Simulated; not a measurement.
Results of a calculation; reference values are marked as such.
Se, 34 electrons, occupied as [Ar] 3d10 4p4 5s2 (not the ground configuration). Level of theory: scalar-relativistic Kohn-Sham, exchange-only PBE, spin-polarised, spherical densities, finite nucleus; open shells are filled with parallel spins first; Fermi nuclear charge, rms radius 4.14 fm (a radial shooting solver on a logarithmic mesh with Libxc functionals).

Radial electron density D(r) = 4 pi r^2 rho(r):

r (bohr)  D(r) (e/bohr)  spin D(r)
0.006549          10.43   0.000198
0.007564          12.87   0.000273
0.008805          15.88   0.000389
0.01025           19.32   0.000565
0.01184           22.94   0.000820
0.01378           27.01    0.00124
0.01592           30.93    0.00185
0.01853           34.86    0.00286
0.02157           38.25    0.00443
0.02491           40.62    0.00672
0.029             41.91     0.0103
0.03349           41.84     0.0154
0.03899           40.47     0.0229
0.04539           38.21     0.0332
0.05242           35.98     0.0457
0.06103           34.48     0.0614
0.07048           34.72     0.0772
0.08205           37.15     0.0920
0.09476           41.16      0.100
0.1103            45.89     0.0975
0.1284            49.15     0.0795
0.1483            49.20     0.0491
0.1727            45.37     0.0112
0.1994            39.00    -0.0149
0.2321            31.85    -0.0128
0.2703            27.17     0.0324
0.3121            26.47      0.108
0.3634            28.95      0.191
0.4196            31.91      0.230
0.4885            32.79      0.196
0.5642            30.13      0.104
0.6568            24.24    0.00409
0.7646            17.17   -0.00745
0.883             11.25      0.125
1.028             6.905      0.417
1.187             4.625      0.772
1.382             3.530       1.11
1.609             3.008       1.28
1.858             2.556       1.23
2.163             1.976      0.987
2.498             1.423      0.680
2.908            0.9805      0.394
3.386            0.7337      0.198
3.91             0.6245     0.0877
4.552            0.5418     0.0251
5.257            0.4373   -0.00406
6.12             0.3025    -0.0157
7.068            0.1834    -0.0159
8.229           0.09145    -0.0114
9.579           0.03754   -0.00626
11.06           0.01300   -0.00277
12.88          0.003230  -0.000859
14.87         0.0006465  -0.000205

D(r) has 3 maxima, at r = 0.0309, 0.138, 0.469 bohr, and minima at 0.0645, 0.297 bohr, inside which lie 2.08, 10.99 electrons.

Run time: the calculation behind this took 0.25 s on one thread (processor not recorded).
